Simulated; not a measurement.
A set of 12 reactions (group exchange), with CCSD(T)/CBS values in kJ/mol:

```csv
reaction,ΔE
`[CH3][GeH]1[O][SiH2]1` + `C#CCCF` → `F[CH2][GeH]1[O][SiH2]1` + `C#CCC`,33.3
`IC1CCC1` + CH₄ → `CC1CCC1` + HI,13.6
`F[SiH2]P` + `CCO[SiH3]` → `CCO[SiH2]P` + `F[SiH3]`,-3.4
`C[CH]([AlH2])[SiH2]F` + `OCS` → `OC(S)[SiH2]F` + `C[CH2][AlH2]`,31.0
`FC[NH][ZnH]` + `C=CCS` → `S[CH2][ZnH]` + `C=CNCF`,50.9
`C[CH2][AlH][OH]` + `C=CC(=C)[SiH3]` → `C[CH2][AlH][SiH3]` + `C=CC(=C)O`,191.3
`FCC(F)Br` + `F/C=C/C(F)(F)F` → `FC/C(F)=C\C(F)(F)F` + `FCBr`,10.8
`CC#CC=S` + `[NH2][GeH3]` → `[NH2][GeH2][CH]=S` + `C#CC`,3.7
`C[C]([GeH3])=[Se]` + `C=CF` → `C=[CH][GeH3]` + `CC(F)=[Se]`,-22.3
`[NH2][Al]([OH])[OH]` + `CC(=O)O[SiH3]` → `[OH][Al]([OH])[O][SiH3]` + `CC(N)=O`,-73.0
`C[Si]1([SeH])CO1` + `F[SiH3]` → `F[SiH2][SeH]` + `C[SiH]1CO1`,7.2
`C[SiH](S)Cl` + `CCCC=O` → `C[Si](S)(Cl)C=O` + `CCC`,8.0
```

Isolated molecules relaxed with PBE0-D4/def2-TZVP; ΔE leaves out vibrations. CBS: MP2 limit from def2 TZ/QZ plus the TZ coupled-cluster correction, frozen cores. This one scheme is used for every species. Double bonds are as drawn, so ΔE can hold a change between cis and trans. DFT in def2-TZVPP. Elements past krypton have def2 core potentials. For Br, Ge, I, Se outer-core shells are correlated without core-valence functions, which leaves a few kJ/mol of doubt a bond. Scalar relativity is left out up to krypton. One conformer a species, not always the lowest. Close contacts that the SMILES don't draw, and that count in the energies: F···Al 2.07 Å in `C[CH]([AlH2])[SiH2]F`.

Problem. Give the mean, mean absolute and largest difference (level minus CCSD(T)/CBS, kJ/mol) for: PBE-D4, r2SCAN-D4, PBE0-D4, ωB97M-V, B2PLYP, PBE, HF/def2-TZVPP, SCS-MP2/def2-TZVPP, CCSD/def2-TZVPP, HF/def2-QZVPP, SCS-MP2/def2-QZVPP, HF/CBS(def2), MP2/CBS(def2), CCSD/CBS(def2). (Best estimate.)

Solution. The program gave:
```csv
level,mean,mean absolute,largest
PBE-D4,-4.0,8.7,-33.1
r2SCAN-D4,-2.2,6.5,24.3
PBE0-D4,-3.4,7.1,-27.9
ωB97M-V,-2.0,3.4,-8.5
B2PLYP,-1.2,3.7,13.7
PBE,-4.6,9.6,-36.0
HF/def2-TZVPP,-2.5,6.3,-15.7
SCS-MP2/def2-TZVPP,1.3,2.6,9.1
CCSD/def2-TZVPP,-1.0,2.2,-9.9
HF/def2-QZVPP,-2.2,6.2,-15.5
SCS-MP2/def2-QZVPP,1.7,2.6,12.4
HF/CBS(def2),-2.2,6.2,-15.5
MP2/CBS(def2),2.6,3.4,16.7
CCSD/CBS(def2),-0.6,1.4,-4.1
```

The largest T1 diagnostic in the set is 0.016, for `CC#CC=S` (customary mark 0.02).

CCSD(T)/CBS is a level of theory with its own doubt, and the functionals carry their triple-zeta basis error, so these figures describe this set and don't rank the functionals.

Wall-clock times of runs on species here (2 to 15 atoms): PBE-D4/def2-TZVPP single point (47 runs), 0.3 to 20 s each on 2 to 4 threads, plus one NVIDIA H100 GPU for one of the runs; B97M-V/def2-TZVPP single point (32 runs), 0.9 to 15 s each on 2 to 4 threads, plus one NVIDIA H100 GPU for one of the runs; MP2/def2-QZVPP single point (40 runs), 2.9 to 77 s each on 2 to 4 threads, plus one NVIDIA H100 GPU for 4 of the runs; PBE0-D4/def2-TZVP vibrational analysis (32 runs), 1.7 s to 3.3 min each on 2 to 4 threads, plus one NVIDIA H100 GPU for 3 of the runs. They ran on various AMD EPYC, Arm Neoverse and Intel Xeon processors (where recorded). Some hosts and some GPUs were shared, and the program was a development build.
